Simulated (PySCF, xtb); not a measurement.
Ga(F)2(OMe) (CH3F2GaO), SMILES C[O][Ga]([F])[F].

xtb with GFN2-xTB at its own geometry gives an orbital gap of 3.02 eV and a dipole moment of 3.47 D.

Geometry: r2SCAN-D4/def2-SVP. The structure was generated by enumeration; whether it is a known compound was not checked. One conformer was computed; it need not be the lowest.

Problem. What does PBE/def2-TZVP (PySCF) give? (The exact figures need the calculation; the answer reports its results.)

Solution. gap 4.43 eV (levels -7.15 and -2.72 eV), dipole 2.14 D.
